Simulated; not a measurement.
All-electron atom: the dubnium ion Db+ in [Rn] 5f14 6d2 7s2.

Calculated with a radial shooting solver on a logarithmic mesh with Libxc functionals: Dirac Kohn-Sham, BLYP, spin-unpolarised, spherical densities, finite nucleus; open shells are shared between the two j in proportion to 2j + 1; Fermi nuclear charge, rms radius 5.96 fm (estimated from 0.836 A^(1/3) + 0.57 fm).

Energy parts (hartree):
total: -39720.5200
kinetic: 53126.9176
electron-nucleus: -106672.1842
Hartree: 14443.2352
exchange-correlation: -618.4886

Orbitals (lengths in bohr, moments of r in powers of bohr; <r^-3> diverges for s and p1/2):
orbital  occ.  eigenvalue (hartree)   <1/r>  <r^-3>       <r^4>      <r^2>
1s1/2       2             -5920.147   159.1       -   9.345e-08  0.0001759
2s1/2       2             -1166.680   41.68       -  0.00001173   0.002528
2p1/2       2             -1132.900   41.91       -   6.342e-06   0.001673
2p3/2       4             -854.5937   26.61   57780  0.00001575   0.002824
3s1/2       2             -306.7255   14.85       -   0.0004182    0.01652
3p1/2       2             -290.6227   14.82       -   0.0003432    0.01457
3p3/2       4             -224.3369   10.75   15220   0.0006624    0.02056
3d3/2       4             -199.0694   10.65    2744   0.0004047    0.01516
3d5/2       6             -186.8688   9.961    1929   0.0004821    0.01671
4s1/2       2             -84.28777   6.358       -    0.007999    0.07478
4p1/2       2             -76.61330   6.263       -    0.007838    0.07317
4p3/2       4             -58.23076   4.872    4315     0.01391    0.09803
4d3/2       4             -46.19288   4.703   751.3     0.01356    0.09432
4d5/2       6             -43.03566   4.459   510.9     0.01568     0.1017
4f5/2       6             -27.17977   4.233   135.6     0.01373    0.08960
4f7/2       8             -26.27815   4.141   124.3     0.01470    0.09291
5s1/2       2             -20.42140   2.912       -      0.1239     0.2982
5p1/2       2             -17.13560   2.804       -      0.1394     0.3138
5p3/2       4             -12.16154   2.264    1159      0.2508     0.4205
5d3/2       4              -7.36449   2.049   176.6      0.3637     0.4943
5d5/2       6              -6.63998   1.948   117.4      0.4290     0.5361
5f5/2       6              -1.22772   1.485   19.32       1.694     0.9409
5f7/2       8              -1.10512   1.442   17.19       1.950      1.001
6s1/2       2              -3.36963   1.229       -       2.742      1.384
6p1/2       2              -2.32483   1.108       -       4.123      1.670
6p3/2       4              -1.48860  0.8735   178.8       9.269      2.480
6d3/2     0.8              -0.41768  0.5827   12.69       58.22      5.694
6d5/2     1.2              -0.36843  0.5398   7.683       78.59      6.594
7s1/2       2              -0.48786  0.4339       -       136.2      9.533

The highest occupied level is 6d5/2 at -10.025 eV. The density falls to 0.001 e/bohr^3 at r = 4.53 bohr.

Time and hardware: the calculation behind this took 0.23 s of wall time on one thread (processor not recorded).
